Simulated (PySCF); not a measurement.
Cl3GaH2O, neutral, multiplicity 1. Atoms are numbered in the order given.

```xyz
7

Ga     0.0572     0.0561     0.0000
Cl    -0.9989     0.4728    -1.8533
Cl     2.2054     0.1369     0.0000
Cl    -0.9989     0.4728     1.8533
O     -0.4190    -1.9811     0.0000
H     -0.9748    -2.1467     0.7819
H     -0.9748    -2.1467    -0.7819
```

Geometry: B3LYP-D3(BJ)/def2-SVP. The structure was generated by enumeration; whether it is a known compound was not checked.

Computed with PBE0/pcSseg-1 in PySCF.

GIAO shieldings, no solvent; atoms listed in one row are averaged. δ = σ(ref) − σ: ³⁵Cl against HCl (σ = 945.9 ppm); ¹⁷O against H2O (σ = 334.2 ppm); ¹H against TMS (σ = 31.56 ppm), references at their B3LYP-D3(BJ)/def2-TZVP geometries, non-relativistic (without spin–orbit terms, shifts of atoms bonded to Cl or Br come out too high).

Computed chemical shifts:
| nucleus | atoms | count | δ (ppm) |
|---|---|---|---|
| ³⁵Cl | Cl2, Cl4 | 2 | 42.3 |
| ³⁵Cl | Cl3 | 1 | 39.6 |
| ¹⁷O | O5 | 1 | 73.2 |
| ¹H | H6, H7 | 2 | 3.64 |
